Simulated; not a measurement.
Consider the cleavage of the Si–Ga bond: `CN[SiH2][GaH2]` + H–F → `CN[SiH2]F` + `[GaH3]`.

Gas-phase electronic energies from the program, PBE0-D4/def2-TZVP geometries. CCSD(T)/CBS is the MP2 limit (def2-TZVPP, def2-QZVPP) plus CCSD(T) − MP2 in def2-TZVPP, frozen cores. This one scheme is used for every species. DFT in def2-TZVPP. For Ga outer-core shells are correlated without core-valence functions, which leaves a few kJ/mol of doubt a bond. Scalar relativity is left out up to krypton. One conformer a species, not always the lowest.

Problem. Is it downhill or uphill in electronic energy at CCSD(T)/CBS, and by how much? (Estimate.)

Solution. Computed: Downhill: ΔE = -34.0 kcal/mol.

Problem. What do these levels give: B97M-V, ωB97X-V, B2PLYP, r2SCAN, LC-ωPBE, HF/CBS(def2)? (Best estimate.)

Solution. Computed: B97M-V -37.6, ωB97X-V -36.1, B2PLYP -37.0, r2SCAN -35.5, LC-ωPBE -35.4, HF/CBS(def2) -43.2 kcal/mol.

Largest T1 diagnostic among the species: 0.013.

At CCSD(T), def2-SVP lies −0.8 kcal/mol from the extrapolated value and def2-TZVPP −0.6 kcal/mol. Leaving LDA and LC-ωPBE aside and taking each functional with its dispersion term where it has one, the values, not all of them listed here, spread over 8.3 kcal/mol, from CAM-B3LYP-D4 to revPBE-D4.

Wall times of runs on species here (2 to 12 atoms): revPBE-D4/def2-TZVPP single point (4 runs), 0.15 to 3 s each on 2 threads; PBE0-D4/def2-TZVP vibrational analysis (4 runs), 1.2 s to 3.2 min each on 2 threads, plus one NVIDIA H100 GPU for one of the runs. The processor was AMD EPYC 7R13 (where recorded). Some hosts and some GPUs were shared, and the program was a development build.
